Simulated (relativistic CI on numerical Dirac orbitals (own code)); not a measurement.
# Inner-shell lines of Og95+

Calculated at this level of theory: Dirac-Coulomb-Breit CI, orbitals from a KLI potential per configuration, model QED (radiative potential, 1s self-energy scaled to tabulated hydrogen-like ionisation energies up to Z = 110 and extrapolated), valence Slater integrals scaled by 0.9 (own radial code, finite nucleus).

Configuration list (outside the closed core 1s2 2s2 3s2 3p6): 2p⁶3d⁵, 2p⁵3d⁶, 2p⁵3d⁵4s. Levels of other configurations are missing.

The table holds the strongest lines. The upper levels have an inner-shell vacancy. Auger decay, open to those above the ionisation limit, is not computed, and radiative decays to configurations outside the model are missing too. Absolute energies can be off by a few tenths of a per cent, and at this charge the scaling can make term splittings too narrow, so close lines can change order. LS names give the leading component, which can be well under half, for lower levels too. Brackets number the levels in order of energy.

```csv
λ (Å),Upper,Lower,A (s⁻¹),gA (s⁻¹)
0.510538,2p⁵3d⁶ ²I°13/2 [100],2p⁶3d⁵ ²I13/2 [13],9.00e+15,1.26e+17
0.510446,2p⁵3d⁶ ⁴G°11/2 [101],2p⁶3d⁵ ⁴G11/2 [12],7.14e+15,8.57e+16
0.51039,2p⁵3d⁶ ²D°5/2 [45],2p⁶3d⁵ ²D5/2 [1],1.95e+16,1.17e+17
0.510305,2p⁵3d⁶ ²G°9/2 [130],2p⁶3d⁵ ²G9/2 [25],8.85e+15,8.85e+16
0.51029,2p⁵3d⁶ ²H°11/2 [68],2p⁶3d⁵ ²H11/2 [3],1.30e+16,1.56e+17
0.510161,2p⁵3d⁶ ²G°9/2 [71],2p⁶3d⁵ ²H11/2 [3],8.24e+15,8.24e+16
0.509973,2p⁵3d⁶ ²F°5/2 [86],2p⁶3d⁵ ²G7/2 [8],1.21e+16,7.24e+16
0.509921,2p⁵3d⁶ ²F°7/2 [83],2p⁶3d⁵ ²G9/2 [6],1.45e+16,1.16e+17
0.509812,2p⁵3d⁶ ²F°7/2 [134],2p⁶3d⁵ ²G9/2 [25],1.41e+16,1.12e+17
0.50978,2p⁵3d⁶ ²F°7/2 [150],2p⁶3d⁵ ²G9/2 [32],1.44e+16,1.15e+17
0.509769,2p⁵3d⁶ ²H°11/2 [114],2p⁶3d⁵ ²I13/2 [13],7.24e+15,8.69e+16
0.509661,2p⁵3d⁶ ²G°9/2 [147],2p⁶3d⁵ ²H11/2 [29],1.31e+16,1.31e+17
0.509655,2p⁵3d⁶ ²F°7/2 [119],2p⁶3d⁵ ⁴G9/2 [15],1.19e+16,9.55e+16
0.509644,2p⁵3d⁶ ⁴D°5/2 [148],2p⁶3d⁵ ²F7/2 [30],1.20e+16,7.18e+16
0.509631,2p⁵3d⁶ ²H°11/2 [117],2p⁶3d⁵ ²I13/2 [13],7.98e+15,9.57e+16
0.509519,2p⁵3d⁶ ²H°9/2 [120],2p⁶3d⁵ ⁴G11/2 [12],8.37e+15,8.37e+16
0.323337,2p⁵3d⁶ ²G°9/2 [429],2p⁶3d⁵ ²H11/2 [3],1.08e+16,1.08e+17
0.323262,2p⁵3d⁶ ²I°13/2 [436],2p⁶3d⁵ ²I13/2 [13],6.93e+15,9.70e+16
0.323103,2p⁵3d⁶ ²H°11/2 [442],2p⁶3d⁵ ²I13/2 [13],1.14e+16,1.36e+17
0.323037,2p⁵3d⁶ ²H°11/2 [467],2p⁶3d⁵ ²H11/2 [29],1.27e+16,1.53e+17
```

Timing: the calculation behind this took 0.73 s on one thread (processor not recorded).
